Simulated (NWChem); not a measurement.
Molecule: AlH3OCl2; SMILES of its parts O.[Cl][AlH][Cl]

```xyz
7

Al    -0.1065    -0.6945     0.0000
H     -0.4209    -2.2331     0.0000
Cl     0.5924     0.2120    -1.8074
Cl     0.5924     0.2120     1.8074
O     -1.8301     0.2900     0.0000
H     -1.8477     0.8667    -0.7817
H     -1.8477     0.8667     0.7817
```
Atoms are numbered in this order, from 1.

Computed with NWChem. Geometry: optimised at PBE0/def2-SVP. B3LYP is NWChem's, with the RPA form of VWN correlation. Vertical excitations in the gas phase; the lowest state need not have the same character in each row.

For level BHandHLYP/def2-SVP, full TDDFT:

| Item | Result |
|---|---|
| lowest excitation, singlet (eV) | 8.02 |
| lowest state with f > 0.02, singlet (eV) | 8.02 |
| lowest triplet (eV) | 7.57 |
| orbital gap (eV) | 10.35 |

Problem. Estimate the same quantities for level B3LYP/def2-SVP, full TDDFT.

Solution. 
| Item | Value |
|---|---|
| lowest excitation, singlet (eV) | 6.85 |
| lowest state with f > 0.02, singlet (eV) | 6.86 |
| lowest triplet (eV) | 6.67 |
| orbital gap (eV) | 7.70 |
